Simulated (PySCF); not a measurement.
C₇H₆F₆.
Atom-mapped SMILES: `[CH3:1]/[C:2]([F:3])=[C:4](\[CH:5]=[CH:6]\[C:7]([F:8])([F:9])[F:10])[CH:11]([F:12])[F:13]` (hydrogens: H14, H15, H16 on C1; H17 on C5; H18 on C6; H19 on C11)

Torsions of this conformer, `[CH3:1]/[C:2]([F:3])=[C:4](\[CH:5]=[CH:6]\[C:7]([F:8])([F:9])[F:10])[CH:11]([F:12])[F:13]`: C2–C4–C5–C6 -179°, C5–C6–C7–F8 120°, C2–C4–C11–F12 122°.

The closed-shell ground state was solved at several levels (PySCF, density fitting, gas phase, non-relativistic). Geometry: PBE0-D3(BJ)/def2-SVP, one conformer, isolated molecule.

```tsv
level	basis functions	total energy (Eh)	HOMO (eV)	LUMO (eV)	gap (eV)	dipole (D)
PBE0/pcSseg-1	251	-868.4382	-7.43	-1.68	5.75	4.25
wB97X-D/def2-SVPD	326	-868.5299	-9.26	-0.01	9.25	4.29
PBE0/pcSseg-2	552	-868.8684	-7.44	-1.69	5.75	4.27
```

Question: What might B3LYP/pcJ-1 (411 basis functions) give for the same quantities?

Answer: Total energy -869.4042 Eh, HOMO -7.21 eV, LUMO -1.86 eV, gap 5.35 eV, dipole 4.20 D.

Question: Over all these levels, which gives the widest orbital gap and which the narrowest?

Answer: wB97X-D/def2-SVPD (range-separated hybrid) has the widest, 9.25 eV, and B3LYP/pcJ-1 (global hybrid, 20 % exact exchange) the narrowest, 5.35 eV. Functional and basis both differ between the two, so the spread mixes both effects.

Question: How far do the dipole and the HOMO energy spread over the levels?

Answer: The dipole runs from 4.20 to 4.29 D (mean 4.25 D) and the HOMO from -9.26 to -7.21 eV.

The pairwise dispersion term of wB97X-D wasn't added to the energies; at a given geometry it leaves orbitals and properties as they are.

Wall-clock times with 19 atoms in the input: PBE0/pcSseg-1 NMR shielding, 30 s; TDDFT wB97X-D/def2-SVPD, 74 s; PBE0/pcSseg-2 NMR shielding, 1.8 min; B3LYP/pcJ-1 indirect spin-spin coupling, 2.3 min. They ran on 2 threads of AMD EPYC 7B13. Each time covers all that its run computed. The hosts were shared with other jobs, which can slow a run.
